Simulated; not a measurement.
Question: The mean radii <r> (bohr) of the occupied orbitals of an atom or ion are listed with their occupations. All-electron calculation, Dirac Kohn-Sham, PBE, spin-unpolarised, spherical densities, finite nucleus; Fermi nuclear charge, rms radius of each element as measured or else 0.836 A^(1/3) + 0.57 fm. Program: a radial shooting solver on a logarithmic mesh with Libxc functionals.

orbital     occ.      <r>
1s1/2          2  0.01162
2s1/2          2  0.04783
2p1/2          2  0.03804
2p3/2          4  0.04972
3s1/2          2   0.1252
3p1/2          2   0.1167
3p3/2          4   0.1374
3d3/2          4   0.1177
3d5/2          6   0.1236
4s1/2          2   0.2679
4p1/2          2   0.2641
4p3/2          4   0.3019
4d3/2          4   0.2938
4d5/2          6   0.3042
4f5/2          6   0.2830
4f7/2          8   0.2878
5s1/2          2   0.5102
5p1/2    1.33333   0.5170
5p3/2    2.66667   0.5728

Name the element and its charge. Open shells, if any, are shared by 2j + 1.

Answer: Z = 102, nobelium, charge +36: No36+ in [Kr] 4d10 4f14 5s2 5p4. The 1s radius gives Z: for a bare nucleus <r> = (2 gamma + 1)/(2Z) with gamma = sqrt(1 - (Z/c)^2), 0.01145 bohr for Z = 102, and screening makes it slightly larger (0.01162 here). The occupations add up to 66, and the charge is Z minus that.

The calculation behind this took 0.13 s of wall time on one thread (processor not recorded).
